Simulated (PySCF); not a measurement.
TDDFT excited states: C2H4F4Si2

Species: cyclo-(F2SiCH2)2, C2H4F4Si2.
Structure used (PBE0-D3(BJ)/def2-SVP), in Å, numbered top down from 1:
```
atom  x, y, z in Å
Si1   -1.2535   -0.1923   -0.1476
F2    -2.4215    0.8892    0.1121
F3    -1.9712   -1.5521   -0.6358
C4    -0.0851   -0.4217    1.3010
Si5    1.2731    0.1784    0.1559
F6     2.4363   -0.9079   -0.1080
F7     1.9987    1.5335    0.6454
C8     0.1040    0.4109   -1.2918
H9     0.0236   -1.4593    1.6539
H10   -0.2849    0.2236    2.1708
H11    0.3041   -0.2340   -2.1620
H12   -0.0082    1.4488   -1.6429
```

Computed with PySCF, TDDFT CAM-B3LYP/def2-SVPD, vertical, gas phase, core orbitals frozen in the response.

```tsv
state	E (eV)	E (hartree)	f	|μ| (D)	main configurations (H = HOMO, L = LUMO)
S1	6.78	0.2492	0.0000	0.01	H→L+1 (98%)
S2	7.66	0.2816	0.0000	0.00	H→L (93%)
S3	7.85	0.2885	0.0000	0.00	H-1→L+1 (98%)
S4	8.26	0.3036	0.0000	0.01	H-2→L+1 (97%)
S5	8.60	0.3159	0.035	1.03	H-1→L (89%)
S6	8.87	0.3261	0.0000	0.01	H→L+4 (92%)
S7	9.01	0.3311	0.320	3.06	H-2→L (49%), H→L+3 (46%)
S8	9.26	0.3404	0.024	0.83	H→L+2 (85%)
S9	9.37	0.3443	0.037	1.02	H-2→L (46%), H→L+3 (45%)
S10	9.60	0.3528	0.054	1.22	H-1→L+4 (89%)
```

Triplets, Tamm–Dancoff:

```tsv
state	E (eV)	λ (nm)	main configurations (H = HOMO, L = LUMO)
T1	6.60	187.8	H→L+1 (97%)
T2	7.24	171.2	H-1→L+1 (97%)
T3	7.32	169.4	H→L (82%)
T4	7.84	158.2	H-2→L+1 (96%)
```

The lowest singlet lies at 6.78 eV (183 nm, vacuum ultraviolet) and is dark (f under 0.0005); its leading configuration is HOMO→LUMO+1 (98%). The strongest level in the table is S7 at 9.01 eV (138 nm, f = 0.320). Löwdin shares by element: HOMO carbon 51%, silicon 23% (atoms not listed hold the other 26%); LUMO silicon 53%, carbon 16% (atoms not listed hold the other 31%). The oscillator strengths of these states sum to 0.470; summed over the whole spectrum of an exact calculation they would give the number of electrons, 80 (Thomas–Reiche–Kuhn). Weighted by f, the mean energy of these states is 9.09 eV. Orbital energies (eV): HOMO-3 -13.33, HOMO-2 -11.63, HOMO-1 -11.25, HOMO -10.34, LUMO 0.44, LUMO+1 0.50, LUMO+2 1.61. Singlets were solved by full linear response, triplets in the Tamm–Dancoff approximation.

One conformer stands for the species.

Run time: the TDDFT CAM-B3LYP/def2-SVPD run behind this (12 atoms in its input) took 60 s (wall time) on one thread of AMD EPYC 7R43, with a peak memory of 1 GiB. The host was shared with other jobs.
